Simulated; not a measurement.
All-electron atom: Ar2+ in [Ne] 3s1 3p5 (not the ground configuration). Method: scalar-relativistic Kohn-Sham, exchange-only LDA, spin-polarised, spherical densities, finite nucleus; open shells are filled with parallel spins first; Fermi nuclear charge, rms radius 3.4274 fm; computed with a radial shooting solver on a logarithmic mesh with Libxc functionals.

Local quantities along the radius. ELF = 1/(1 + alpha^2) is the electron localisation function; alpha = (tau - tau_W)/tau_unif compares the Pauli kinetic energy density with that of the uniform gas (summed over spins); s = |grad rho|/(2 (3 pi^2)^(1/3) rho^(4/3)) is the reduced gradient. tau is taken from the large components.

r (bohr)	ELF	alpha	s
0.003161	1.000	0.01212	0.4378
0.003563	1.000	0.01226	0.4336
0.00405	1.000	0.01247	0.4302
0.004566	1.000	0.01271	0.4279
0.00519	1.000	0.01303	0.4264
0.005852	1.000	0.01340	0.4259
0.006651	1.000	0.01388	0.4263
0.007499	1.000	0.01442	0.4275
0.008523	1.000	0.01512	0.4298
0.009609	1.000	0.01591	0.4330
0.01092	1.000	0.01693	0.4374
0.01231	1.000	0.01811	0.4427
0.014	1.000	0.01965	0.4496
0.01591	1.000	0.02157	0.4580
0.01793	0.999	0.02382	0.4675
0.02038	0.999	0.02688	0.4794
0.02298	0.999	0.03056	0.4927
0.02612	0.999	0.03570	0.5093
0.02945	0.998	0.04210	0.5275
0.03347	0.997	0.05137	0.5503
0.03774	0.996	0.06344	0.5752
0.04289	0.993	0.08174	0.6059
0.04836	0.989	0.1067	0.6391
0.05497	0.979	0.1466	0.6792
0.06198	0.960	0.2038	0.7205
0.07044	0.918	0.2989	0.7662
0.08006	0.832	0.4498	0.8081
0.09026	0.693	0.6654	0.8342
0.1026	0.505	0.9900	0.8309
0.1157	0.354	1.352	0.7807
0.1315	0.265	1.667	0.6685
0.1482	0.250	1.732	0.5294
0.1685	0.304	1.514	0.3948
0.1899	0.417	1.182	0.3195
0.2159	0.574	0.8617	0.3005
0.2434	0.703	0.6506	0.3263
0.2766	0.792	0.5120	0.3839
0.3144	0.839	0.4379	0.4631
0.3545	0.855	0.4122	0.5552
0.4029	0.843	0.4319	0.6749
0.4543	0.788	0.5185	0.8092
0.5163	0.630	0.7660	0.9657
0.5822	0.369	1.308	1.078
0.6617	0.159	2.299	1.036
0.746	0.109	2.855	0.7634
0.8479	0.175	2.170	0.4305
0.956	0.389	1.254	0.3090
1.087	0.659	0.7192	0.3529
1.225	0.786	0.5220	0.4661
1.392	0.826	0.4588	0.6220
1.582	0.819	0.4706	0.8132
1.784	0.779	0.5326	1.042
2.028	0.694	0.6639	1.373
2.286	0.562	0.8832	1.817
2.599	0.370	1.305	2.530
2.93	0.192	2.051	3.581
3.33	0.069	3.670	5.436
3.755	0.020	7.015	8.454
4.267	0.004	15.81	14.40
4.811	0.001	38.49	25.32
5.468	0.000	116.0	50.02

On this mesh the ELF has minima near r = 0.15, 0.75 bohr, which separate the shells, and maxima near 0.35 (0.85), 1.4 (0.83).

Self-consistent cycle (total energy in hartree, residual of the potential): 1: -523.337085, 4e+00; 2: -524.017789, 2e+00; 3: -524.345602, 1e-01; 4: -524.346691, 7e-02; 5: -524.347119, 3e-03; 6: -524.347115, 8e-04; 7: -524.347116, 1e-05; 8: -524.347116, 3e-05; 9: -524.347116, 1e-06; 10: -524.347116, 7e-07; 11: -524.347116, 4e-07; 12: -524.347116, 2e-09.

Time and hardware: the run behind this took 0.15 s (wall time) on one thread (processor not recorded).
